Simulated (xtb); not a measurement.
The aim was a calculation of formaldehyde (CH$_{2}$O), singlet, at a GFN2-xTB geometry, atoms displaced at random by about 0.06 Å a coordinate with xtb with GFN2-xTB.

The xtb input:
```
$ xtb mol.xyz --gfn 2 --chrg 0 --uhf 0 --opt --cycles 2 --json

# file mol.xyz
4

O     -0.08483751    -0.07691288     0.63310624
C      0.03398309     0.08364700    -0.54593934
H      0.10013490     0.90922024    -1.13855477
H      0.08387952    -0.87905578    -1.01277095
```

Output, abridged:

```

     #   Z          covCN         q      C6AA      α(0)
     1   8 O        0.855    -0.276    19.350     5.898
     2   6 C        2.666     0.171    24.298     8.066
     3   1 H        0.903     0.051     2.317     2.381
     4   1 H        0.908     0.054     2.276     2.360

 Mol. C6AA /au·bohr⁶  :        151.553483
 Mol. C8AA /au·bohr⁸  :       3202.848822
 Mol. α(0) /au        :         18.704844

Wiberg/Mayer (AO) data.
largest (>0.10) Wiberg bond orders for each atom

 ---------------------------------------------------------------------------
     #   Z sym  total        # sym  WBO       # sym  WBO       # sym  WBO
 ---------------------------------------------------------------------------
     1   8 O    2.104 --     2 C    2.003
     2   6 C    3.883 --     1 O    2.003     4 H    0.941     3 H    0.939
     3   1 H    0.997 --     2 C    0.939
     4   1 H    0.997 --     2 C    0.941
 ---------------------------------------------------------------------------

Topologies differ in total number of bonds
Writing topology from bond orders to xtbtopo.mol

molecular dipole:
                 x           y           z       tot (Debye)
 q only:       -0.013      -0.005      -0.755
   full:       -0.000      -0.007      -0.954       2.424
molecular quadrupole (traceless):
                xx          xy          yy          xz          yz          zz
 q only:       -0.211       0.013       0.234       0.013      -0.003      -0.023
  q+dip:       -0.287       0.042       0.870      -0.315       0.004      -0.583
   full:        0.595      -0.008       0.320      -0.191      -0.001      -0.915

optimized geometry written to: xtbopt.xyz

           -------------------------------------------------
          | TOTAL ENERGY               -7.148238593228 Eh   |
          | GRADIENT NORM               0.129432605316 Eh/α |
          | HOMO-LUMO GAP               2.718408728207 eV   |
           -------------------------------------------------

normal termination of xtb
```

Problem. Find the mistake and give the fix.

Solution. --cycles 2 stops the optimiser early. The run doesn't converge: `*** FAILED TO CONVERGE GEOMETRY OPTIMIZATION IN 2 ITERATIONS ***`. Mend: leave the default.
```diff
-$ xtb mol.xyz --gfn 2 --chrg 0 --uhf 0 --opt --cycles 2 --json
+$ xtb mol.xyz --gfn 2 --chrg 0 --uhf 0 --opt --json
```
The mended run converges to -7.17565 Eh.
